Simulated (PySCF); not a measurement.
**Frontier orbitals and the lowest excitations**

Species: C4H8OSSi.
Geometry (GFN2-xTB, Å), atoms numbered from 1 in this order:
```
atom  x, y, z in Å
C1    -3.3340   -0.2839    0.0723
C2    -2.0337   -0.4686    0.2302
Si3   -0.7449    0.6823   -0.4975
O4     0.6314   -0.0667    0.0635
C5     1.8650    0.3225   -0.1463
C6     2.9120   -0.5387    0.4780
S7     2.2207    1.6458   -1.0235
H8    -4.0739   -0.9479    0.4920
H9    -3.7175    0.5505   -0.4914
H10   -1.6981   -1.3230    0.8057
H11   -0.7979    2.0374    0.0445
H12   -0.7181    0.6814   -1.9583
H13    2.7404   -0.6038    1.5522
H14    3.8995   -0.1313    0.2856
H15    2.8446   -1.5479    0.0711
```

Computed, not measured: PySCF, TDDFT CAM-B3LYP/def2-SVPD, vertical, gas phase, core orbitals frozen in the response.

Kohn–Sham orbitals with the atoms that hold most of them (Löwdin shares over 4%, at most four atoms; ? is withheld):

```csv
orbital,ε (eV),atoms
LUMO+2,0.97,"Si3 22%, S7 15%, H11 9%, H12 8%"
LUMO+1,0.55,"C1 32%, C2 30%, Si3 10%, H9 5%"
LUMO,?,?
HOMO,-7.96,"S7 74%, C5 10%, C6 4%, O4 4%"
HOMO-1,-8.99,?
HOMO-2,-9.52,"C2 36%, C1 36%, Si3 9%, H12 4%"
HOMO-3,-10.47,"C2 26%, Si3 18%, O4 12%, C1 11%"
```

Problem. Which atoms hold the HOMO-1, and with what shares?

Solution. S7 (bonded to C) 55%; C5 (bonded to C, O and S) 23%; O4 (bonded to C and Si) 15%.

Problem. Give the leading atoms of the LUMO.

Solution. C5 (bonded to C, O and S) 34%; S7 (bonded to C) 34%; O4 (bonded to C and Si) 12%; C6 (bonded to C and 3 H) 5%. By element: carbon 40% or more, sulfur 34%, oxygen 12%.

Problem. What is the LUMO energy, and the HOMO–LUMO gap?

Solution. ε(LUMO) = -0.40 eV; the gap is 7.56 eV (0.2777 hartree).

Problem. The HOMO–LUMO gap is 7.56 eV. Where does the response calculation put the lowest singlet, and from which orbitals?

Solution. S1 is at 3.38 eV (f = 0.0001), 4.17 eV below the gap, made of HOMO→LUMO (95%). 

Problem. Give energy, strength and leading configuration of S1, S2, S5 and S7, and follow the Löwdin shares of the leading atoms from the occupied to the empty orbital.

Solution. 
- S1 (3.38 eV, f 0.0001), HOMO→LUMO (95%): S7 74% → 34%, C5 10% → 34%; low, almost dark, from the terminal sulfur into the C=S bond, the pattern of n→π*
- S2 (5.59 eV, f 0.152), HOMO-1→LUMO (87%): S7 55% → 34%, C5 23% → 34%
- S5 (6.41 eV, f 0.0000), HOMO→LUMO+1 (77%): S7 74% → at most 6%, C5 10% → at most 6%, C1 at most 5% → 32%, C2 at most 5% → 30%
- S7 (6.87 eV, f 0.104), HOMO-2→LUMO (81%): C2 36% → at most 6%, C1 36% → at most 6%, C5 at most 5% → 34%, S7 at most 5% → 34%

Löwdin shares depend on the basis, the more so with diffuse functions.

The run took 2.4 min wall, 2.1 min CPU (with the writing of density and orbital grids) on one thread of an Intel Xeon at 2.50 GHz, on a shared host, and the process peaked at 1.0 GiB of memory.

One conformer stands for the species.
